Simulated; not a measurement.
The mean radii <r> (bohr) of the occupied orbitals of an atom or ion are listed with their occupations. All-electron calculation, non-relativistic Kohn-Sham, LB94 model potential, spin-polarised, spherical densities, point nucleus. Program: a radial shooting solver on a logarithmic mesh with Libxc functionals.

| orbital | occ. | <r> |
|---|---|---|
| 1s down | 1 | 0.01541 |
| 1s up | 1 | 0.01541 |
| 2s up | 1 | 0.06376 |
| 2s down | 1 | 0.06375 |
| 2p down | 3 | 0.05370 |
| 2p up | 3 | 0.05372 |
| 3s up | 1 | 0.1502 |
| 3s down | 1 | 0.1503 |
| 3p up | 3 | 0.1412 |
| 3p down | 3 | 0.1412 |
| 3d up | 1 | 0.1206 |

Name the element and its charge. Open shells, if any, are filled with parallel spins first.

Answer. Z = 98, californium, charge +79: Cf79+ in [Ar] 3d1. The 1s radius gives Z: for a bare nucleus <r> = 1.5/Z, 0.01531 bohr for Z = 98, and screening makes it slightly larger (0.01541 here). The occupations add up to 19, and the charge is Z minus that.

Time and hardware: the calculation behind this needed 0.13 s on one thread (processor not recorded).
